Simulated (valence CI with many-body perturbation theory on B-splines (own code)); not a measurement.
Values are calculated unless marked as measured or tabulated.
# Hyperfine factors and g values of Cf⁶⁶⁺

Method: relativistic CI+MBPT: four valence electrons over a frozen Dirac-Fock core [Ar] 3d10, a basis of 11 s, 11 p, 10 d, 8 f, 5 g, 2 h functions for each j, with the one-electron correlation potential Σ1 (screened to all orders), the two-electron term Σ2, the three-electron term Σ3, Breit, model QED; selected single and double excitations, second order for the rest, scaled by the run's own slope (own B-spline code, finite nucleus).

The last digits are not significant, and no measured levels were compared; by estimate large intervals hold to a few tenths of a per cent, small ones and those within an open d or f shell to about a per cent. Among the levels kept, up to 570 cm⁻¹ of a level comes from second order outside the variational space, and about a tenth of that is noise between levels of different J, which matters for small intervals.

A/g_I is the dipole constant over the nuclear g factor μ/I (μ in nuclear magnetons, uniformly magnetised nucleus), B/Q the quadrupole constant per barn. Both hold the static response of the core; the bare values leave it out. Large factors of s and p1/2 electrons are usually good to 5 to 10 %; those of open d and f shells near neutrality can be off by tens of per cent, and small factors of p3/2, d and f electrons come from cancelling terms and can be off by a factor of two or in sign, in half-filled shells by more. B is blank for J = 1/2, where it vanishes, and for nearly pure S terms. Energies count from the lowest level. Levels with J = 0 are left out.

Levels are named by their leading jj configuration (3d3/2^4 stands for four electrons in 3d with j = 3/2), which in mixed levels can hold well under half, so a name can repeat and another be missing. Letters in brackets count levels of one name in rising energy.

```csv
Level,E (eV),g,A/g_I (MHz),A/g_I bare,B/Q (MHz/b),B/Q bare
(4s^2 4p1/2 4p3/2) J=1,435.2,1.492,-522000,-512000,199000,194000
(4s^2 4p1/2 4p3/2) J=2,441.3,1.160,880000,857000,379000,370000
(4s 4p1/2^2 4p3/2) J=2,601.1,1.511,2130000,2080000,383000,374000
(4s 4p1/2^2 4p3/2) J=1,622.3,1.111,-1730000,-1690000,219000,214000
(4s^2 4p1/2 4d3/2) J=2,675.6,0.753,817000,800000,82600,81800
(4s^2 4p1/2 4d3/2) J=1,704.6,0.843,-691000,-671000,41000,40700
(4s^2 4p1/2 4d5/2) J=2,778.1,1.283,-429000,-416000,55100,54300
(4s^2 4p1/2 4d5/2) J=3,779.9,1.104,527000,515000,59900,59100
(4s 4p1/2^2 4d3/2) J=1,843.4,0.464,-1900000,-1850000,36600,36300
(4s 4p1/2^2 4d3/2) J=2,849.5,1.115,2060000,2010000,70700,70200
(4s^2 4p3/2^2) J=2,881.5,1.319,181000,175000,18800,18300
(4s 4p1/2^2 4d5/2) J=3,941.9,1.335,1350000,1320000,60800,59900
(4s 4p1/2^2 4d5/2) J=2,954.1,1.036,-1280000,-1240000,47900,47400
(4s 4p1/2 4p3/2^2) J=2 [a],1028.8,1.552,1310000,1270000,59800,58400
(4s^2 4p1/2 4f5/2) J=3,1035.1,0.815,509000,499000,22400,20100
(4s 4p1/2 4p3/2^2) J=3,1042.7,1.319,1930000,1880000,7260,7200
(4s^2 4p1/2 4f5/2) J=2,1044.7,0.877,-477000,-463000,11000,9400
(4s 4p1/2 4p3/2^2) J=1 [a],1063.1,1.301,2090000,2030000,-276000,-269000
(4s 4p1/2 4p3/2^2) J=2 [b],1064.6,1.084,-3280,-4480,-30200,-29600
(4s 4p1/2 4p3/2^2) J=1 [b],1066.9,1.336,886000,862000,219000,214000
(4s^2 4p1/2 4f7/2) J=3,1068.3,1.195,-339000,-329000,12900,9850
(4s^2 4p1/2 4f7/2) J=4,1068.7,1.076,383000,375000,11100,7720
(4s^2 4p3/2 4d3/2) J=2,1135.3,1.051,86500,84500,-11800,-11500
(4s^2 4p3/2 4d3/2) J=3,1137.4,1.075,152000,149000,452000,442000
(4s^2 4p3/2 4d3/2) J=1,1138.3,1.092,166000,162000,-187000,-183000
(4s 4p1/2^2 4f5/2) J=2,1204.1,0.643,-1320000,-1280000,4790,3230
(4s 4p1/2^2 4f5/2) J=3,1206.2,1.057,1320000,1290000,8840,6880
(4s^2 4p3/2 4d5/2) J=4,1207.4,1.240,89300,87300,477000,466000
(4s^2 4p3/2 4d5/2) J=2,1215.9,1.222,58700,58500,-260000,-254000
(4p1/2^2 4p3/2^2) J=2,1229.0,1.305,235000,228000,23400,22800
(4s^2 4p3/2 4d5/2) J=3,1232.8,1.210,92300,90500,-26100,-25000
(4s 4p1/2^2 4f7/2) J=4,1233.9,1.250,1020000,992000,1280,-1960
(4s^2 4p3/2 4d5/2) J=1,1238.1,1.070,-41100,-35800,62200,61000
(4s 4p1/2^2 4f7/2) J=3,1239.5,1.011,-957000,-930000,860,-1970
(4s 4p1/2 4p3/2 4d3/2) J=1 [a],1264.7,1.115,747000,728000,-184000,-180000
```

Timing: the calculation behind this took 4.4 min of wall time on one thread of Arm Neoverse N1. The host was shared, so the time is rough.
